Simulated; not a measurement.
Reaction (redistribution): `BB(C)[SiH2]F` + `[OH][GeH2][SH]` → `BB[SiH2]F` + `C[S][GeH2][OH]`

Calculated with an electronic-structure code (gas phase, PBE0-D4/def2-TZVP geometries, no zero-point term in ΔE). CBS: MP2 limit from def2 TZ/QZ plus the TZ coupled-cluster correction, frozen cores. For Ge outer-core shells are correlated without core-valence functions, which leaves a few kJ/mol of doubt a bond. Scalar relativity is left out up to krypton. Each species was taken in one conformer, which may not be the lowest.

```tsv
level	ΔE (kcal/mol)
SCS-MP2/def2-TZVPP	13.5
MP2/def2-QZVPP	13.9
```

Q: What does CCSD(T)/CBS give? (Best estimate.)

A: The calculation gave: +13.6 kcal/mol. The listed levels differ from it by -0.1, 0.3 kcal/mol.

Largest T1 diagnostic among the species: 0.014.

In def2-TZVPP, CCSD(T) changes the Hartree–Fock value by +1.7 kcal/mol (the triples alone add +0.0 kcal/mol) and MP2 changes it by +1.8 kcal/mol.

CCSD(T)/CBS has its own doubt, a few kJ/mol and more with outer-core shells, so smaller differences from it don't rank the levels.

Wall times of runs on species here (7 to 12 atoms): PBE0-D4/def2-TZVPP single point (4 runs), 2.7 to 5.5 s each; CCSD(T)/def2-TZVPP single point (4 runs), 70 s to 4.3 min each. They ran on 2 to 4 threads of Arm Neoverse N1 or Arm Neoverse V1. The hosts were shared, so the times are rough. The program was a development build.
